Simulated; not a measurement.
Values are calculated unless marked as measured or tabulated.
Coulomb parameter of the 5d shell of the rhenium ion Re+ in the model configuration [Xe] 4f14 5d3 6s1 6p2, as a second difference U = [E(n + 0.5) + E(n - 0.5) - 2 E(n)] / (0.5)^2 with all orbitals relaxed. "Bare": the charge of the atom changes with n. "Screened": the 6p shell takes up the change at fixed total charge, which measures U(5d,5d) + U(6p,6p) - 2 U(5d,6p). Level of theory: Dirac Kohn-Sham, PBE, spin-unpolarised, spherical densities, point nucleus; open shells are shared between the two j in proportion to 2j + 1 (a radial shooting solver on a logarithmic mesh with Libxc functionals). Estimate both.

Answer. U(bare) = 10.483 eV, U(screened by 6p) = 2.060 eV, against the Slater integral F0(5d,5d) = 14.344 eV with frozen orbitals.

Run times: 5 timed runs behind this took 0.19 to 0.2 s of wall time each (median 0.19 s), on one thread (processor not recorded).
